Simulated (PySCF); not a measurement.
GaH5O4, neutral, multiplicity 1.

```xyz
10

Ga     0.1076     0.2029     0.0125
O      0.9463    -0.6329    -1.3638
H      1.9050    -0.6621    -1.2991
O      0.6004    -0.2915     1.6702
H      0.4642     0.3936     2.3315
O     -0.7012     1.7819    -0.1825
H     -0.8262     2.0285    -1.1039
O     -1.2386    -1.4027    -0.1540
H     -1.0877    -1.8273     0.7050
H     -0.6453    -1.8594    -0.7812
```

Geometry optimised at PBE0-D3(BJ)/def2-SVP. The structure was generated by enumeration; whether it is a known compound was not checked. One conformer was computed; it need not be the lowest.

All values below come from PySCF with PBE/pcSseg-1. Non-relativistic, no solvent.

Q: Give the absolute GIAO shielding of each atom: isotropic value and principal components (ppm). (Estimate from the structure and the level; the computed values follow.)

A: 
```tsv
atom	σ(iso)	σ11	σ22	σ33	span
Ga1	1452.3	1199.4	1516.3	1641.1	441.6
O2	306.2	263.9	319.2	335.7	71.8
H3	30.8	22.0	24.6	45.7	23.7
O4	306.1	272.6	311.0	334.8	62.2
H5	30.4	21.5	25.0	44.8	23.3
O6	302.7	276.1	299.5	332.6	56.5
H7	30.4	21.7	25.1	44.5	22.8
O8	265.9	213.2	284.9	299.7	86.4
H9	28.6	21.0	25.9	38.9	17.9
H10	27.3	18.0	26.8	37.2	19.3
```
